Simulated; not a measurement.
Species: Pa II. Configuration: [Rn] 5f2 7s2.

All-electron calculation, scalar-relativistic Kohn-Sham, TASK exchange with Perdew-Wang LDA correlation, spin-polarised, spherical densities, finite nucleus; open shells are filled with parallel spins first (spin-orbit coupling, left out, can overturn this in heavy ions); meta-GGA in the generalised Kohn-Sham scheme; Fermi nuclear charge, rms radius 5.6995 fm. Program: a radial shooting solver on a logarithmic mesh with Libxc functionals.

Energy parts (eV):
part                       energy
total                  -739912.78
kinetic                 865251.86
electron-nucleus      -1868094.93
Hartree                 275424.15
exchange-correlation    -12493.86

Orbitals (lengths in bohr, moments of r in powers of bohr):
orbital  occ.  eigenvalue (eV)      <r^2>
1s up       1        -113037.5  0.0002703
1s down     1        -113037.5  0.0002703
2s up       1        -21099.45   0.004045
2s down     1        -21099.45   0.004045
2p up       3        -17606.71   0.003595
2p down     3        -17606.72   0.003595
3s up       1        -5329.715    0.02591
3s down     1        -5329.484    0.02591
3p up       3        -4354.536    0.02766
3p down     3        -4354.294    0.02766
3d up       5        -3488.640    0.02303
3d down     5        -3488.453    0.02303
4s up       1        -1362.860     0.1201
4s down     1        -1362.718     0.1201
4p up       3        -1042.691     0.1398
4p down     3        -1042.577     0.1398
4d up       5        -713.3128     0.1529
4d down     5        -713.1853     0.1529
4f up       7        -361.7353     0.1541
4f down     7        -361.5054     0.1540
5s up       1        -309.6166     0.5242
5s down     1        -308.9299     0.5230
5p up       3        -210.6933     0.6672
5p down     3        -209.6747     0.6649
5d up       5        -104.2336     0.9424
5d down     5        -102.7533     0.9378
5f up       2          -9.6319      2.802
6s up       1         -56.5945      2.564
6s down     1         -54.8764      2.596
6p up       3         -31.8429      3.826
6p down     3         -30.3992      3.931
7s up       1          -9.9578      16.10
7s down     1          -9.5941      16.80

The highest occupied level is 7s down at -9.594 eV. The density falls to 0.001 e/bohr^3 at r = 5.10 bohr. For comparison, the ionisation energy in NIST's Atomic Spectra Database is 11.9 eV (semi-empirical). In exact Kohn-Sham theory the highest level is minus the ionisation energy, but local and semilocal functionals leave it too shallow, through self-interaction and a potential that decays too fast; potentials with the right tail come closer. Summed over all electrons, <r^2> = 86.62 bohr^2, which gives a Langevin (diamagnetic) susceptibility term of -68.6 x 10^-6 cm^3/mol.

Empty levels of this run are not shown, since the potential may be unsettled where no density lies.

Run time: the calculation behind this took 0.36 s (wall time) on one thread (processor not recorded).
